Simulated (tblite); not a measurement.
Species: C3H12N2S2Si2.
Numbering: `[CH3:1][NH:2][Si@@H:3]1[NH:4][Si@@H:5]([SH:6])[CH2:7][CH2:8][S:9]1` (hydrogens: H10, H11, H12 on C1; H13 on N2; H14 on Si3; H15 on N4; H16 on Si5; H17 on S6; H18, H19 on C7; H20, H21 on C8)

Cartesian coordinates in Å at the GFN2-xTB level; atoms count from 1:
```xyz
21
C3H12N2S2Si2 angstrom
C      3.4018   -0.0697    0.3602
N      2.1750   -0.7743    0.6432
Si     0.8500   -0.8139   -0.4327
N      0.0614    0.7294   -0.5558
Si    -1.2657    1.2011    0.4396
S     -2.1450    2.9674   -0.4302
C     -2.5706   -0.1785    0.4207
C     -2.0766   -1.4439   -0.2571
S     -0.5574   -2.1040    0.5091
H      4.1001   -0.6694   -0.2322
H      3.8927    0.2154    1.2913
H      3.1657    0.8311   -0.2006
H      2.3224   -1.5776    1.2354
H      1.0954   -1.2348   -1.8153
H      0.4994    1.4249   -1.1364
H     -0.8452    1.5497    1.7985
H     -1.1073    3.7550   -0.2062
H     -3.4804    0.1482   -0.0876
H     -2.8494   -0.4201    1.4467
H     -2.8111   -2.2452   -0.1704
H     -1.8640   -1.2739   -1.3110
```

Method: GFN2-xTB as coded in tblite; computed harmonic values from a numerical Hessian at the method's own geometry, unscaled. Against measured fundamentals such values can be off by several per cent, at times by over 20. Modes of hydrogen on silicon and sulfur can be 10 to 20 % off. One conformer, not necessarily the lowest.

Harmonic wavenumbers (cm⁻¹): 33.1, 43.7, 74.2, 110.2, 121.4, 129.1, 136.6, 161.9, 197.8, 210.1, 259.8, 290.3, 301.3, 314.5, 398.6, 491.0, 503.7, 537.6, 633.4, 643.6, 663.3, 669.6, 688.0, 690.6, 715.5, 769.6, 795.8, 854.2, 910.5, 952.6, 1054.8, 1063.5, 1096.7, 1107.3, 1149.1, 1160.2, 1163.8, 1266.6, 1293.4, 1358.8, 1419.7, 1455.1, 1464.1, 1489.9, 1500.0, 2219.3, 2238.5, 2485.5, 2924.1, 2963.0, 2979.9, 2988.5, 2991.2, 2996.4, 3035.3, 3449.2, 3476.4.

A = 1194, B = 602.2, C = 432.6 MHz; mass 195.998 u (most abundant isotopes); point group C1, symmetry number 1.

**Question.** What is the zero-point energy?

**Answer.** ½Σν̃ = 33546 cm⁻¹ = 401.30 kJ/mol.

**Question.** Give the ideal-gas entropy at 298.15 K and 1 bar in the rigid-rotor, harmonic-oscillator model (classical rotation).

**Answer.** Translation 174.68, rotation 131.02, vibration 193.36: S = 499.1 J/(mol K).

**Question.** And Cp and H(298.15 K) − H(0)?

**Answer.** Cp = 212.79 J/(mol K), of which vibrations give 179.54 (their classical limit is 57 R = 473.9); H(298.15 K) − H(0) = 39.09 kJ/mol without the zero-point energy, 29.17 from vibrations.

**Question.** What must be added to the electronic energy to get the Gibbs energy at 298.15 K and 1 bar?

**Answer.** ZPE + [H(298.15 K) − H(0)] − T·S = 401.30 + 39.09 − 148.79 = 291.60 kJ/mol.

**Question.** Which modes carry the vibrational entropy at 298.15 K?

**Answer.** 33.1 cm⁻¹: 23.57; 43.7 cm⁻¹: 21.27; 74.2 cm⁻¹: 16.90; 110.2 cm⁻¹: 13.66; 121.4 cm⁻¹: 12.88; 129.1 cm⁻¹: 12.38 J/(mol K); the other 51 give 92.69 together.

**Question.** How do the functions run with temperature in this model?

**Answer.** 
| T (K) | S (J/(mol K)) | Cp (J/(mol K)) | H − H(0) (kJ/mol) | G − H(0) (kJ/mol) | ln q(vib) |
| --- | --- | --- | --- | --- | --- |
| 100 | 332.2 | 107.9 | 6.97 | -26.25 | 3.18 |
| 200 | 424.5 | 163.2 | 20.60 | -64.30 | 7.50 |
| 300 | 500.4 | 213.7 | 39.48 | -110.63 | 11.56 |
| 500 | 629.3 | 292.3 | 90.63 | -224.02 | 19.05 |
| 800 | 783.7 | 363.9 | 190.05 | -436.94 | 28.97 |
| 1000 | 868.5 | 395.0 | 266.10 | -602.36 | 34.84 |

q(vib) and H(0) count from the zero-point level.

Hindered rotation and anharmonicity are outside this model. Other conformers, if any are populated, would add a mixing term that is left out. The structure is chiral; the term R ln 2 for an equal mix with its mirror image is left out.

On Arm Neoverse N1, one thread, no GPU, on a shared host, this took 2.6 s of wall time. This covers the Hessian and the dipole derivatives.
